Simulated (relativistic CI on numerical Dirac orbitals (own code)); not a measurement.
## What each ingredient does to the levels of Mt⁷¹⁺

Base calculation: Dirac-Coulomb-Breit CI, orbitals from a KLI potential per configuration, QED by a radiative potential, unscaled Slater integrals.

Configurations in the expansion (outside the closed core [Ar] 3d10): 4s2.4p6.4d2, 4s2.4p6.4d.4f, 4s2.4p5.4d3, 4s2.4p5.4d2.4f, 4s.4p6.4d3, 4s.4p6.4d2.4f, 4s2.4p6.4f.5s, 4s2.4p6.4d.5s, 4s2.4p6.4d.5p, 4s2.4p6.4d.5d, 4s2.4p5.4d2.5s, 4s2.4p6.4d.5f, 4s2.4p6.5s.5p, 4s2.4p6.4d.5g, 4s2.4p6.4d.6s, 4s.4p6.4d2.5s, 4s2.4p6.4f2, 4s2.4p5.4f3, 4s.4p6.4f3, 4p6.4d4, 4p5.4d5, 4p5.4d4.4f, 4s2.4p6.4f.5p, 4s2.4p5.4f2.5p, 4s.4p6.4f2.5p, 4s2.4p6.5s2, 4s2.4p5.4f.5s2, 4s.4p6.4f.5s2, 4s2.4p6.5p2, 4s2.4p5.4f.5p2, 4s.4p6.4f.5p2, 4s.4p6.4d.5s2, 4s.4p5.4d.4f.5s2, 4p6.4d.4f.5s2. Double excitations out of closed p, d and f shells are left out; levels of such configurations are missing from the list, as are those of other unlisted configurations, and high levels can miss mixing partners. These lack a partner that the ground configuration has and come out too high: 4s2.4p5.4d2.5s, 4s.4p6.4d2.5s.

Variants: (1) only the first configuration; (2) non-relativistic limit. Shifts of the energy above 4s2.4p6.4d2 3F_2, in eV, for the lowest level and the first level of each name with at least 55 % of one term (blank where a level changes its place among those of its configuration and J or its character, or is not in the variant):

```json
{"Level": "4s2.4p6.4d2 3F_2", "Base": "0.000", "Δ(1)": "0.000", "Δ(2)": "0.000"}
{"Level": "4s2.4p6.4d2 3P_0", "Base": "16.333", "Δ(1)": "+0.327", "Δ(2)": "-7.376"}
{"Level": "4s2.4p6.4d2 3F_3", "Base": "138.917", "Δ(1)": "-0.016", "Δ(2)": "-138.917"}
{"Level": "4s2.4p6.4d2 1G_4", "Base": "148.713", "Δ(1)": "+0.280", "Δ(2)": ""}
{"Level": "4s2.4p6.4d2 3P_1", "Base": "148.735", "Δ(1)": "+0.351", "Δ(2)": "-139.778"}
{"Level": "4s2.4p6.4d2 3F_4", "Base": "283.336", "Δ(1)": "+0.112", "Δ(2)": ""}
{"Level": "4s2.4p6.4d2 1S_0", "Base": "305.701", "Δ(1)": "-0.102", "Δ(2)": "-271.779"}
{"Level": "4s2.4p6.4d.4f 3H°_4", "Base": "483.662", "Δ(1)": "", "Δ(2)": ""}
{"Level": "4s2.4p6.4d.4f 3H°_5", "Base": "541.400", "Δ(1)": "", "Δ(2)": ""}
{"Level": "4s2.4p5.4d3 3I°_7", "Base": "582.603", "Δ(1)": "", "Δ(2)": "-305.850"}
```

At this charge energies of transitions that change n are usually good to better than 1 %, and those within a shell (Δn = 0) to a few per cent.

Ionisation energy from the two ground configurations alone: base 5358.2 eV. The NIST ASD value (theoretical) is 5360 eV.

LS names give the leading component of a level, which can be under half, so a name can repeat, a term be missing and a line seem to break the LS rules.

Timing: 3 timed runs behind this needed 0.06 to 7.4 s of wall time each, on one thread of Arm Neoverse V1. The hosts were shared with other jobs, which can slow a run.
